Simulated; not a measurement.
Cost and result for the atomization energy of CH3FGeOS (`F[C]1(S)[O][GeH2]1`) (8 atoms, 8 bonds).

The species carries charge 0 and has multiplicity 1. Correlated methods include outer-core shells of Ge, which these sets cover unevenly. Scalar relativity is left out up to krypton. All single points use the PBE0-D4/def2-TZVP geometry. It is one conformer, not always the lowest. Program: an electronic-structure code. All runs use 4 threads of an Arm Neoverse V1 on a shared host. Times are those of one run each, without the atoms' runs, and a repeat can differ threefold. Electronic energies, without spin–orbit coupling; frozen cores. CCSD(T)/CBS adds CCSD(T) − MP2 in def2-TZVPP to the MP2 limit, and its time is that of the two runs behind it. T1 = 0.015. With those shells the extrapolation isn't a true limit. B3LYP takes the VWN-RPA correlation (the form of Gaussian; ORCA's B3LYP/G).

CCSD(T)/CBS is a level of theory with its own doubt, some kJ/mol a heavy atom from the limit and from the frozen cores, so smaller differences don't rank the functionals.

```json
{"level": "PBE-D4/def2-TZVPP (with forces)", "functions": "225", "wall time": "2.2 s"}
{"level": "PBE0-D4/def2-TZVPP", "functions": "225", "wall time": "3 s"}
{"level": "B3LYP-D4/def2-TZVPP (with forces)", "functions": "225", "wall time": "4.4 s"}
{"level": "r2SCAN-D4/def2-TZVPP (with forces)", "functions": "225", "wall time": "4.6 s"}
{"level": "B2PLYP/def2-TZVPP", "functions": "225", "wall time": "5.5 s"}
{"level": "ωB97X-V/def2-TZVPP", "functions": "225", "wall time": "7.5 s"}
{"level": "ωB97M-V/def2-TZVPP (with forces)", "functions": "225", "wall time": "11 s"}
{"level": "MP2/def2-QZVPP", "functions": "420", "wall time": "20 s"}
{"level": "CCSD(T)/def2-TZVPP", "functions": "225", "wall time": "2.4 min"}
{"level": "CCSD(T)/CBS(def2)", "functions": "–", "wall time": "2.7 min"}
```

**Question.** What atomization energy does each give, and how far from CCSD(T)/CBS? (An estimate is asked.)

**Answer.** The program gave:
```csv
level,atomization (kcal/mol),difference from CCSD(T)/CBS,per bond
PBE-D4/def2-TZVPP (with forces),644.4,24.9,3.1
PBE0-D4/def2-TZVPP,618.2,-1.3,-0.2
B3LYP-D4/def2-TZVPP (with forces),611.6,-7.9,-1.0
r2SCAN-D4/def2-TZVPP (with forces),625.5,6.0,0.8
B2PLYP/def2-TZVPP,606.5,-13.0,-1.6
ωB97X-V/def2-TZVPP,622.1,2.6,0.3
ωB97M-V/def2-TZVPP (with forces),618.2,-1.3,-0.2
MP2/def2-QZVPP,631.1,11.6,1.5
CCSD(T)/def2-TZVPP,598.8,-20.7,-2.6
CCSD(T)/CBS(def2),619.5,0.0,0.0
```

From PBE to PBE0 (25 % exact exchange), in def2-TZVPP and without D4, the atomization energy moves by −25.5 kcal/mol: exact exchange takes away binding that semilocal exchange gives to molecules. The D4 term adds +7.5 kcal/mol with B3LYP and +3.8 kcal/mol with PBE0; it sums over pairs of atoms, weighted by their polarisabilities, and B3LYP, whose exchange is more repulsive, gets the larger term. In def2-TZVPP, CCSD(T) changes the Hartree–Fock value by +215.9 kcal/mol (the triples alone add +17.5 kcal/mol) and MP2 changes it by +236.1 kcal/mol; breaking electron pairs costs correlation energy, which Hartree–Fock lacks.

For some Ge, Se and Sn compounds the MP2-based and the directly extrapolated limit differ by 10 to 25 kJ/mol.
